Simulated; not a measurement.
All-electron atom: Sg XIV in [Hg] 5f12 6p1 (not the ground configuration). All-electron calculation, scalar-relativistic Kohn-Sham, LDA (Slater exchange, Perdew-Wang correlation), spin-polarised, spherical densities, finite nucleus; open shells are filled with parallel spins first (spin-orbit coupling, left out, can overturn this in heavy ions); Fermi nuclear charge, rms radius 5.97 fm (estimated from 0.836 A^(1/3) + 0.57 fm). Program: a radial shooting solver on a logarithmic mesh with Libxc functionals.

Normalised radial functions P(r) = r R(r), r in bohr:

r	5d up	5d down	6s down
0.001475	0.0002	0.0002	0.1519
0.002254	0.0005	0.0005	0.1759
0.003444	0.0015	0.0015	0.1877
0.005305	0.0046	0.0046	0.1707
0.008106	0.0134	0.0134	0.1044
0.01239	0.0375	0.0375	-0.0245
0.01893	0.0981	0.0982	-0.1877
0.02916	0.2326	0.2329	-0.2685
0.04455	0.4484	0.4489	-0.0916
0.06808	0.6172	0.6180	0.2825
0.104	0.3707	0.3711	0.2854
0.1602	-0.4597	-0.4604	-0.3542
0.2448	-0.8109	-0.8117	-0.3040
0.3741	0.3461	0.3476	0.6564
0.5717	1.4473	1.4486	0.0841
0.8806	0.9461	0.9446	-1.1935
1.346	0.2029	0.2020	-0.7924
2.056	0.0107	0.0106	-0.1196
3.142	0.0001	0.0001	-0.0028

5d up: eigenvalue -415.35 eV, 2 radial nodes at r = 0.129, 0.341 bohr, <r> = 0.652 bohr, 90 % of the charge inside 0.939 bohr. 5d down: eigenvalue -413.50 eV, 2 radial nodes at r = 0.129, 0.341 bohr, <r> = 0.652 bohr, 90 % of the charge inside 0.939 bohr. 6s down: eigenvalue -296.92 eV, 5 radial nodes at r = 0.0116, 0.0497, 0.129, 0.280, 0.585 bohr, <r> = 1.01 bohr, 90 % of the charge inside 1.40 bohr.

Time and hardware: the calculation behind this took 0.41 s of wall time on one thread (processor not recorded).
